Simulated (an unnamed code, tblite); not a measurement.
Cost and result up the ladder for Co(PH2)(CO)4 (C₄H₂CoO₄P) (12 atoms). Charge 0, multiplicity 1. Geometry: r2SCAN-D4/def2-SVP.

```xyz
12

Co   -0.280    0.255    0.141
P     1.908   -0.657   -0.156
H     1.602   -2.041    0.046
H     1.895   -0.817   -1.579
C    -1.935    0.864    0.301
O    -3.007    1.256    0.403
C    -0.011   -0.092    1.875
O     0.170   -0.325    2.984
C    -0.706   -1.055   -0.977
O    -1.008   -1.897   -1.701
C     0.448    1.772   -0.470
O     0.924    2.737   -0.867
```

The unnamed code on 2 threads of AMD EPYC 7R13 on a shared host and a share (18 GiB) of an NVIDIA H100 80GB HBM3; xTB runs through tblite. Times are rough, summed over both states, and most runs start from the orbitals of an earlier one. PBE0-D4/def2-TZVP serves as the yardstick here, not as an exact answer. The other state is a doublet.

The xTB rows come from tblite.

Raw xTB energies of ions are shifted by several eV.

```
                            level  functions  wall time  vertical IE (eV)  difference from PBE0-D4/def2-TZVP (eV)
                         GFN2-xTB         52          -             13.35                                    4.66
                         GFN1-xTB         54          -             14.96                                    6.28
                 PBE-D4/def2-TZVP        342       16 s              8.77                                    0.08
r2SCAN-D4/def2-TZVP (with forces)        342       19 s              8.80                                    0.12
                PBE0-D4/def2-TZVP        342       31 s              8.68                                    0.00
```
